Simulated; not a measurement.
`C[O][SnH]([Cl])[O]C` + NH₃ → `C[O][SnH]([NH2])[O]C` + HCl  (ligand exchange at the Sn–Cl bond)

Isolated molecules relaxed with PBE0-D4/def2-TZVP; ΔE leaves out vibrations. CBS: MP2 limit from def2 TZ/QZ plus the TZ coupled-cluster correction, frozen cores. This one scheme is used for every species. Functionals use def2-TZVPP. B3LYP here is the variant with VWN-RPA as its local correlation; programs differ in this. def2 core potentials past Kr. For Sn outer-core shells are correlated without core-valence functions, which leaves a few kJ/mol of doubt a bond. Each species was taken in one conformer, which may not be the lowest.

```csv
level,ΔE (kcal/mol),difference from CCSD(T)/CBS
PBE0-D4,24.2,1.0
B3LYP-D4,24.3,1.1
ωB97X-V,23.5,0.3
ωB97M-V,23.6,0.4
B2PLYP,23.4,0.2
r2SCAN,24.6,1.4
B3LYP,24.0,0.8
HF/def2-TZVPP,25.3,2.1
MP2/def2-TZVPP,22.4,-0.8
SCS-MP2/def2-TZVPP,22.2,-1.0
CCSD/def2-TZVPP,21.9,-1.3
HF/def2-QZVPP,25.5,2.3
MP2/def2-QZVPP,23.3,0.1
SCS-MP2/def2-QZVPP,23.1,-0.1
HF/CBS(def2),25.5,2.3
MP2/CBS(def2),23.9,0.7
CCSD(T)/CBS,23.2,0
```

Largest T1 diagnostic among the species: 0.013.

In def2-TZVPP, CCSD(T) changes the Hartree–Fock value by −3.5 kcal/mol (the triples alone add −0.1 kcal/mol) and MP2 changes it by −2.9 kcal/mol.

CCSD(T)/CBS has its own doubt, a few kJ/mol and more with outer-core shells, so smaller differences from it don't rank the levels.

Wall times of runs on species here (2 to 15 atoms): B97M-V/def2-TZVPP single point (2 runs), 0.7 to 1.2 s each on 2 threads; PBE0-D4/def2-TZVP relaxation (4 runs), 0.65 to 36 s each on 2 threads, plus one NVIDIA H100 GPU for 2 of the runs. The processor was AMD EPYC 7R13 (where recorded). Some hosts and some GPUs were shared, and the program was a development build.
